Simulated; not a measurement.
Values are calculated unless marked as measured or tabulated.
Species: Pb II. Configuration: [Hg] 6p1.

Code: a radial shooting solver on a logarithmic mesh with Libxc functionals. Model: Dirac Kohn-Sham, PBE, spin-unpolarised, spherical densities, point nucleus; open shells fill j = l - 1/2 first.

Energy parts (hartree):
part                       energy
total                 -20928.3630
kinetic                24371.2896
electron-nucleus      -52961.3740
Hartree                 8051.7750
exchange-correlation    -390.0536

Orbitals (lengths in bohr, moments of r in powers of bohr; <r^-3> diverges for s and p1/2):
1s1/2: occ. 2; eigenvalue (hartree) -3233.525
2s1/2: occ. 2; eigenvalue (hartree) -578.0469
2p1/2: occ. 2; eigenvalue (hartree) -555.0424
2p3/2: occ. 4; eigenvalue (hartree) -474.5629; <r^-3> 23390
3s1/2: occ. 2; eigenvalue (hartree) -138.9416
3p1/2: occ. 2; eigenvalue (hartree) -128.5790
3p3/2: occ. 4; eigenvalue (hartree) -110.6221; <r^-3> 5523
3d3/2: occ. 4; eigenvalue (hartree) -93.62616; <r^-3> 969.2
3d5/2: occ. 6; eigenvalue (hartree) -89.80601; <r^-3> 791.2
4s1/2: occ. 2; eigenvalue (hartree) -31.65908
4p1/2: occ. 2; eigenvalue (hartree) -27.17667
4p3/2: occ. 4; eigenvalue (hartree) -22.78131; <r^-3> 1358
4d3/2: occ. 4; eigenvalue (hartree) -15.49086; <r^-3> 216.2
4d5/2: occ. 6; eigenvalue (hartree) -14.67075; <r^-3> 172.4
5s1/2: occ. 2; eigenvalue (hartree) -5.54578
4f5/2: occ. 6; eigenvalue (hartree) -5.23449; <r^-3> 37.87
4f7/2: occ. 8; eigenvalue (hartree) -5.04962; <r^-3> 35.88
5p1/2: occ. 2; eigenvalue (hartree) -4.01814
5p3/2: occ. 4; eigenvalue (hartree) -3.19724; <r^-3> 249.4
5d3/2: occ. 4; eigenvalue (hartree) -1.09773; <r^-3> 25.83
5d5/2: occ. 6; eigenvalue (hartree) -1.00262; <r^-3> 19.94
6s1/2: occ. 2; eigenvalue (hartree) -0.69242
6p1/2: occ. 1; eigenvalue (hartree) -0.40188
6p3/2: occ. 0; eigenvalue (hartree) -0.33511; <r^-3> 19.51

The highest occupied level is 6p1/2 at -10.936 eV. The density falls to 0.001 e/bohr^3 at r = 4.15 bohr. Summed over all electrons, <r^2> = 55.94 bohr^2, which gives a Langevin (diamagnetic) susceptibility term of -44.3 x 10^-6 cm^3/mol.

Cost: the run behind this took 0.21 s (wall time) on one thread (processor not recorded).
